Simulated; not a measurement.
Bk IV, 94 electrons, occupied as [Rn] 5f8 (the NIST ground configuration). Method: Dirac Kohn-Sham, PBEsol, spin-unpolarised, spherical densities, point nucleus; open shells are shared between the two j in proportion to 2j + 1; computed with a radial shooting solver on a logarithmic mesh with Libxc functionals.

Normalised radial functions P(r) = r R(r) (large component), r in bohr:

| r | 5d5/2 | 5f5/2 | 6d3/2 |
|---|---|---|---|
| 0.0008258 | 0.0000 | 0.0000 | 0.0000 |
| 0.001324 | 0.0000 | 0.0000 | 0.0001 |
| 0.002106 | 0.0002 | 0.0000 | 0.0002 |
| 0.003376 | 0.0006 | 0.0000 | 0.0004 |
| 0.005369 | 0.0023 | 0.0000 | 0.0013 |
| 0.008538 | 0.0079 | 0.0001 | 0.0038 |
| 0.01369 | 0.0267 | 0.0007 | 0.0111 |
| 0.02177 | 0.0802 | 0.0032 | 0.0302 |
| 0.03462 | 0.2068 | 0.0140 | 0.0721 |
| 0.05551 | 0.4186 | 0.0557 | 0.1360 |
| 0.08828 | 0.5185 | 0.1741 | 0.1537 |
| 0.1415 | 0.0734 | 0.3959 | -0.0018 |
| 0.2251 | -0.6785 | 0.5161 | -0.2156 |
| 0.358 | -0.2985 | 0.1322 | -0.0372 |
| 0.574 | 1.0629 | -0.6634 | 0.3354 |
| 0.9128 | 1.1252 | -1.0042 | 0.0354 |
| 1.452 | 0.3476 | -0.6956 | -0.5938 |
| 2.328 | 0.0299 | -0.2704 | -0.7007 |
| 3.702 | 0.0005 | -0.0532 | -0.3243 |
| 5.935 | 0.0000 | -0.0031 | -0.0461 |
| 9.438 | 0.0000 | 0.0000 | -0.0012 |

5d5/2: eigenvalue -145.16 eV, 2 radial nodes at r = 0.148, 0.398 bohr, <r> = 0.800 bohr, 90 % of the charge inside 1.16 bohr. 5f5/2: eigenvalue -32.445 eV, 1 radial node at r = 0.390 bohr, <r> = 1.15 bohr, 90 % of the charge inside 1.82 bohr. 6d3/2 (empty): eigenvalue -23.794 eV, 3 radial nodes at r = 0.141, 0.373, 0.936 bohr, <r> = 2.32 bohr, 90 % of the charge inside 3.43 bohr.

The run behind this needed 0.23 s on one thread (processor not recorded).
